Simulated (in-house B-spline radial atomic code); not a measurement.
The outermost shell (largest non-relativistic mean radius) with and without relativity; Dirac values are averaged over j. Computed with an all-electron radial atomic-structure program (B-spline basis): non-relativistic Hartree-Fock and Dirac-Hartree-Fock, averages of the configuration (point nuclei without relativity, finite nuclei with it).

For ions that NIST doesn't list, the configuration is carried over from the isoelectronic series.

```csv
ion,configuration,outermost shell,radius non-relativistic (bohr),radius Dirac (bohr),radius change (%),level non-relativistic (eV),level Dirac (eV),spin-orbit splitting (eV)
He+,1s1,1s,0.75,0.74995,-0.0071,-54.423,-54.426,-
S+,[Ne] 3s2 3p3,3p,1.9033,1.9028,-0.029851,-21.984,-21.971,0.10086
Se+,[Ar] 3d10 4s2 4p3,4p,2.1406,2.1324,-0.38064,-20.040,-20.044,0.44811
Pd+,[Kr] 4d9,4d,1.426,1.4398,0.9641,-21.012,-20.625,0.54706
Ag+,[Kr] 4d10,4d,1.3546,1.3671,0.92266,-22.458,-22.038,0.66192
Cd+,[Kr] 4d10 5s1,5s,2.8981,2.7773,-4.1713,-14.921,-15.69,-
Yb+,[Xe] 4f14 6s1,6s,4.0346,3.7617,-6.765,-10.538,-11.315,-
Pt+,[Xe] 4f14 5d9,5d,1.5914,1.6224,1.9511,-20.405,-19.522,1.5028
Es+,[Rn] 5f11 7s1,7s,4.4328,3.7483,-15.441,-9.627,-11.468,-
Rg+,[Rn] 5f14 6d9 7s1,7s,3.3524,2.4506,-26.901,-13.058,-20.358,-
Cn+,[Rn] 5f14 6d10 7s1,7s,3.2944,2.3741,-27.937,-13.290,-21.268,-
```

Cost: 22 timed runs behind this took 0.02 to 3.8 s of wall time each (median 0.18 s), on one thread (processor not recorded).
